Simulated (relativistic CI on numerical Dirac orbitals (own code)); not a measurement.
# Electric-dipole transitions in Lv CIII

These numbers are calculated, not measured: Dirac-Coulomb-Breit CI, separate exchange-only KLI orbitals for each configuration, QED by a radiative potential, unscaled Slater integrals (own radial code, finite nucleus).

Configurations in the expansion (outside the closed core [Ne]): 3s2.3p2, 3s2.3p.3d, 3s.3p3, 3s2.3d2, 3p4, 3s.3p2.3d, 3p2.3d2, 3s.3p.3d2, 3p3.3d, 3s2.3d.4s, 3s2.3p.4s, 3s2.3d.4p, 3s2.3p.4p, 3s.3p.3d.4s, 3s2.3p.4d, 3s2.3p.4f, 3p3.4s, 3s.3p.3d.4p, 3s.3p2.4s, 3p3.4p, 3s2.4s2, 3p2.3d.4s, 3s.3p2.4p, 3s2.3p.5s, 3s2.4s.4p, 3p2.3d.4p, 3s.3p2.4d, 3s2.3p.5p, 3s.3p2.4f, 3s2.3p.5d, 3s2.4p2, 3s2.3p.5f, 3s2.3p.5g, 3s.3p.4s2, 3s2.3p.6s, 3s.3p.4s.4p. Levels of other configurations are missing.

```tsv
λ vac (nm)	Lower	Upper	A (s⁻¹)	E lower (eV)	E upper (eV)
0.14798	3s2.3p2 3P_1 [2]	3s2.3p.4d 3P°_2 [149]	6.95e+14	3673.9	12052.4
0.14806	3s.3p3 3P°_2 [4]	3s.3p2.4d 3D_3 [176]	7.67e+14	4006.3	12380.3
0.14827	3s2.3p2 1D_2 [3]	3s2.3p.4d 3F°_3 [148]	7.95e+14	3686.5	12048.7
0.15338	3s2.3p.3d 3F°_2 [6]	3s2.3p.4f 3G_3 [156]	1.66e+15	4059.7	12143.1
0.15361	3s.3p2.3d 3D_1 [8]	3s.3p2.4f 3F°_2 [183]	1.53e+15	4403.3	12474.8
0.15382	3s.3p2.3d 3D_2 [9]	3s.3p2.4f 3F°_3 [184]	1.69e+15	4418.2	12478.5
0.15498	3s2.3p.3d 3D°_1 [7]	3s2.3p.4f 3F_2 [158]	1.05e+15	4159.4	12159.2
0.16471	3s2.3p.3d 3P°_2 [10]	3s2.3p.4f 3D_3 [169]	1.56e+15	4736.3	12263.9
0.16475	3s2.3p.3d 3F°_3 [11]	3s2.3p.4f 3G_4 [170]	1.67e+15	4741.9	12267.5
0.16480	3s.3p2.3d 3D_3 [12]	3s.3p2.4f 3F°_4 [197]	1.69e+15	5070.6	12593.9
0.16523	3s.3p2.3d 3D_2 [13]	3s.3p2.4f 3F°_3 [198]	1.62e+15	5099.8	12603.5
0.19665	3s2.3p2 1D_2 [3]	3s2.3p.4s 3P°_1 [118]	4.86e+14	3686.5	9991.4
0.29488	3s2.3p.3d 3F°_2 [6]	3s2.3d2 3F_2 [42]	2.20e+14	4059.7	8264.3
0.29772	3s2.3p.3d 3P°_2 [10]	3s2.3d2 3P_1 [79]	4.12e+14	4736.3	8900.8
0.29774	3s.3p2.3d 3D_1 [8]	3s.3p.3d2 3D°_1 [56]	3.76e+14	4403.3	8567.4
0.29806	3s.3p2.3d 3D_2 [13]	3s.3p.3d2 3D°_1 [99]	4.58e+14	5099.8	9259.5
0.29809	3s2.3p2 3P_0 [1]	3s2.3p.3d 3D°_1 [7]	5.10e+14	0.0	4159.4
0.29822	3s.3p2.3d 3D_2 [9]	3s.3p.3d2 3D°_2 [57]	4.52e+14	4418.2	8575.8
0.29826	3s2.3p2 3P_1 [2]	3s2.3p.3d 3D°_2 [24]	1.48e+14	3673.9	7830.9
0.29831	3s2.3p2 3P_1 [2]	3s2.3p.3d 3P°_1 [23]	4.28e+14	3673.9	7830.2
0.29842	3s2.3p.3d 3P°_2 [10]	3s2.3d2 3P_2 [77]	3.30e+14	4736.3	8891.1
0.29884	3s.3p3 1P°_1 [5]	3s.3p2.3d 3D_1 [40]	4.93e+14	4046.1	8194.9
0.29892	3s.3p2.3d 3G_4 [31]	3s.3p.3d2 3F°_4 [166]	2.75e+14	8078.7	12226.5
0.29902	3s2.3p.3d 3F°_3 [11]	3s2.3d2 1G_4 [76]	3.65e+14	4741.9	8888.3
0.29916	3s2.3p2 1D_2 [3]	3s2.3p.3d 3D°_2 [24]	4.08e+14	3686.5	7830.9
0.29921	3s.3p2.3d 3D_3 [12]	3s.3p.3d2 3F°_4 [96]	3.87e+14	5070.6	9214.3
0.29939	3s.3p3 3P°_2 [4]	3s.3p2.3d 3D_2 [38]	3.13e+14	4006.3	8147.6
0.29958	3s2.3p.3d 3P°_2 [10]	3s2.3d2 3F_3 [75]	1.51e+14	4736.3	8874.9
0.29965	3s.3p2.3d 3D_2 [13]	3s.3p.3d2 3G°_3 [98]	3.04e+14	5099.8	9237.4
0.29969	3s.3p2.3d 3D_2 [13]	3s.3p.3d2 3D°_2 [97]	3.25e+14	5099.8	9236.9
0.29998	3s2.3p.3d 3F°_3 [11]	3s2.3d2 3F_3 [75]	2.83e+14	4741.9	8874.9
0.30011	3s.3p2.3d 3D_3 [12]	3s.3p.3d2 5D°_3 [94]	3.03e+14	5070.6	9201.9
0.30026	3s.3p3 3P°_2 [4]	3s.3p2.3d 3D_3 [36]	1.30e+14	4006.3	8135.6
0.30076	3s2.3p2 1D_2 [3]	3s2.3p.3d 3F°_3 [22]	2.23e+14	3686.5	7808.9
0.30135	3s.3p3 3P°_2 [4]	3s.3p2.3d 1F_3 [34]	1.11e+14	4006.3	8120.6
0.30204	3s2.3p.3d 3D°_1 [7]	3s2.3d2 3F_2 [42]	5.52e+14	4159.4	8264.3
0.30397	3s2.3p.3d 3D°_2 [24]	3s.3p2.3d 3F_2 [145]	4.63e+14	7830.9	11909.8
0.30406	3s.3p2.3d 3D_2 [9]	3p3.3d 3F°_3 [53]	2.58e+14	4418.2	8495.9
0.30411	3s2.3p2 1D_2 [3]	3s.3p3 3P°_1 [21]	2.69e+14	3686.5	7763.5
0.30419	3s2.3p.3d 3F°_2 [6]	3s.3p2.3d 3D_3 [36]	1.30e+14	4059.7	8135.6
0.30462	3s2.3p.3d 3F°_3 [22]	3s.3p2.3d 3F_3 [141]	3.54e+14	7808.9	11879.0
0.30531	3s2.3p.3d 3F°_2 [6]	3s.3p2.3d 1F_3 [34]	1.58e+14	4059.7	8120.6
0.30701	3s2.3d2 3F_2 [42]	3s.3p.3d2 3G°_3 [174]	5.97e+14	8264.3	12302.7
0.30725	3s2.3p.3d 3P°_2 [10]	3s.3p2.3d 3D_3 [66]	1.44e+14	4736.3	8771.7
0.30730	3s2.3d2 1G_4 [76]	3s.3p.3d2 1H°_5 [236]	4.42e+14	8888.3	12922.9
```

Terms are leading LS components. Brackets give the number of a level in order of energy, since labels repeat. The list gives strong lines, with weight on those to low levels, without lines whose two gauges differ by over a factor of 2.5, among the lowest 400 of 1096 levels, so that lines to higher ones, which can be the strongest, are missing. Levels whose partners in the same complex of configurations lie outside the list can be far off, and so can their lines. Rates are taken at the computed energies, electric ones in the length gauge.

At this charge energies of transitions that change n are usually good to better than 1 %, and those within a shell (Δn = 0) to a few per cent.

**Question.** From the table, what is the radiative lifetime of 3s2.3d2 3F_2?

**Answer.** The listed rates from this level add up to about 7.72e+14 s⁻¹, 99 % of its decay; with all channels τ = 1.29e-15 s.

LS names give the leading component of a level, which can be under half, so a name can repeat, a term be missing and a line seem to break the LS rules.

Cost: the calculation behind this took 4.1 s on one thread (processor not recorded).
